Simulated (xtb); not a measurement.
Al(Me)(OH)(PH2) (CH6AlOP), SMILES [Al]([OH])([PH2])[CH3]. All values are semi-empirical tight-binding results from xtb (GFN2-xTB unless named), good for trends rather than for accurate numbers. Geometry optimised at GFN2-xTB. The structure was generated by enumeration; whether it is a known compound was not checked. Other conformers were not sampled.

Optimised geometry:

```xyz
10

Al     0.2932    -0.2164     0.2859
C      2.1785    -0.5892    -0.2650
H      2.3168    -1.6414    -0.5289
H      2.8628    -0.3875     0.5639
H      2.5141     0.0032    -1.1188
O     -0.2984    -0.8424     1.6896
H     -0.6217    -1.1964     2.5059
P     -1.2639     1.0371    -0.9206
H     -2.0163    -0.1223    -1.1269
H     -0.5921     0.8765    -2.1301
```

For metal compounds this method's bond lengths and energies can be far off.

```json
{
  "orbital_gap": "3.45 eV",
  "zero_point_energy": "40.0 kcal/mol",
  "G − E(el) at 298.15 K (modified RRHO)": "19.6 kcal/mol"
}
```

Problem. Give the atomic charges and the Wiberg bond orders between heavy atoms. (The exact figures need the calculation; the answer reports its results.)

Solution. charges (e) Al1 0.32, C2 -0.21, H3 0.05, H4 0.05, H5 0.04, O6 -0.47, H7 0.30, P8 -0.16, H9 0.04, H10 0.03. Bond orders Al1–C2 0.98, Al1–O6 1.37, Al1–P8 1.04.
